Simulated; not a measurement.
Results of a calculation; reference values are marked as such.
Species: the neptunium ion Np+. Configuration: [Rn] 5f4 6d1 7s1.

Code: a radial shooting solver on a logarithmic mesh with Libxc functionals. Model: non-relativistic Kohn-Sham, LB94 model potential, spin-polarised, spherical densities, point nucleus; open shells are filled with parallel spins first (spin-orbit coupling, left out, can overturn this in heavy ions); relativity is left out, which matters for an element this heavy.

Energy parts (hartree):
part                   energy
kinetic            26380.3412
electron-nucleus  -62521.7061
Hartree            10249.4645
(The LB94 potential has no energy functional, so no total or exchange-correlation energy is given.)

Orbitals (lengths in bohr, moments of r in powers of bohr; <r^-3> diverges for s and p1/2):
1s up: occ. 1; eigenvalue (hartree) -3784.527; <1/r> 92.48; <r> 0.01625
1s down: occ. 1; eigenvalue (hartree) -3784.527; <1/r> 92.48; <r> 0.01625
2s down: occ. 1; eigenvalue (hartree) -658.6680; <1/r> 21.94; <r> 0.06795
2s up: occ. 1; eigenvalue (hartree) -658.6676; <1/r> 21.94; <r> 0.06795
2p down: occ. 3; eigenvalue (hartree) -637.8059; <1/r> 22.00; <r^-3> 29220; <r> 0.05727
2p up: occ. 3; eigenvalue (hartree) -637.8056; <1/r> 22.00; <r^-3> 29220; <r> 0.05727
3s up: occ. 1; eigenvalue (hartree) -167.1359; <1/r> 8.648; <r> 0.1690
3s down: occ. 1; eigenvalue (hartree) -167.1264; <1/r> 8.648; <r> 0.1690
3p up: occ. 3; eigenvalue (hartree) -156.8265; <1/r> 8.619; <r^-3> 6628; <r> 0.1602
3p down: occ. 3; eigenvalue (hartree) -156.8184; <1/r> 8.619; <r^-3> 6629; <r> 0.1602
3d up: occ. 5; eigenvalue (hartree) -137.4913; <1/r> 8.574; <r^-3> 1209; <r> 0.1387
3d down: occ. 5; eigenvalue (hartree) -137.4867; <1/r> 8.574; <r^-3> 1209; <r> 0.1387
4s up: occ. 1; eigenvalue (hartree) -42.82407; <1/r> 3.910; <r> 0.3606
4s down: occ. 1; eigenvalue (hartree) -42.81769; <1/r> 3.909; <r> 0.3607
4p up: occ. 3; eigenvalue (hartree) -38.03294; <1/r> 3.838; <r^-3> 1705; <r> 0.3597
4p down: occ. 3; eigenvalue (hartree) -38.02624; <1/r> 3.837; <r^-3> 1703; <r> 0.3598
4d up: occ. 5; eigenvalue (hartree) -29.08256; <1/r> 3.695; <r^-3> 286.6; <r> 0.3553
4d down: occ. 5; eigenvalue (hartree) -29.07457; <1/r> 3.693; <r^-3> 286.3; <r> 0.3555
4f up: occ. 7; eigenvalue (hartree) -16.67615; <1/r> 3.469; <r^-3> 74.48; <r> 0.3408
4f down: occ. 7; eigenvalue (hartree) -16.66529; <1/r> 3.468; <r^-3> 74.42; <r> 0.3410
5s up: occ. 1; eigenvalue (hartree) -9.64931; <1/r> 1.825; <r> 0.7427
5s down: occ. 1; eigenvalue (hartree) -9.63546; <1/r> 1.828; <r> 0.7416
5p up: occ. 3; eigenvalue (hartree) -7.79052; <1/r> 1.735; <r^-3> 412.1; <r> 0.7739
5p down: occ. 3; eigenvalue (hartree) -7.77293; <1/r> 1.740; <r^-3> 414.6; <r> 0.7724
5d up: occ. 5; eigenvalue (hartree) -4.53929; <1/r> 1.536; <r^-3> 57.55; <r> 0.8586
5d down: occ. 5; eigenvalue (hartree) -4.51217; <1/r> 1.542; <r^-3> 58.12; <r> 0.8555
6s up: occ. 1; eigenvalue (hartree) -1.78439; <1/r> 0.7912; <r> 1.639
6s down: occ. 1; eigenvalue (hartree) -1.72152; <1/r> 0.7838; <r> 1.656
6p up: occ. 3; eigenvalue (hartree) -1.25353; <1/r> 0.7003; <r^-3> 69.51; <r> 1.837
6p down: occ. 3; eigenvalue (hartree) -1.20220; <1/r> 0.6856; <r^-3> 66.09; <r> 1.877
5f up: occ. 4; eigenvalue (hartree) -0.87184; <1/r> 1.077; <r^-3> 7.787; <r> 1.218
5f down: occ. 0; eigenvalue (hartree) -0.82331; <1/r> 1.081; <r^-3> 7.921; <r> 1.220
6d up: occ. 1; eigenvalue (hartree) -0.51281; <1/r> 0.4883; <r^-3> 5.371; <r> 2.598
6d down: occ. 0; eigenvalue (hartree) -0.50730; <1/r> 0.4563; <r^-3> 4.412; <r> 2.760
7s down: occ. 0; eigenvalue (hartree) -0.46568; <1/r> 0.3134; <r> 3.997
7s up: occ. 1; eigenvalue (hartree) -0.43375; <1/r> 0.3152; <r> 3.984
7p down: occ. 0; eigenvalue (hartree) -0.35353; <1/r> 0.2665; <r^-3> 9.857; <r> 4.704
7p up: occ. 0; eigenvalue (hartree) -0.32346; <1/r> 0.2607; <r^-3> 9.057; <r> 4.777
6f down: occ. 0; eigenvalue (hartree) -0.16810; <1/r> 0.1824; <r^-3> 0.1283; <r> 6.511
6f up: occ. 0; eigenvalue (hartree) -0.14543; <1/r> 0.1638; <r^-3> 0.08550; <r> 7.226

The highest occupied level is 7s up at -11.803 eV. The configuration is held as typed, so some empty levels lie below it. Spin moment in Bohr magnetons: 6. The electron density at the nucleus is 5.81e+05 e/bohr^3. Summed over all electrons, <r^2> = 80.48 bohr^2, which gives a Langevin (diamagnetic) susceptibility term of -63.7 x 10^-6 cm^3/mol. The density falls to 0.001 e/bohr^3 at r = 4.75 bohr.

Run time: the run behind this took 0.62 s of wall time on one thread (processor not recorded).
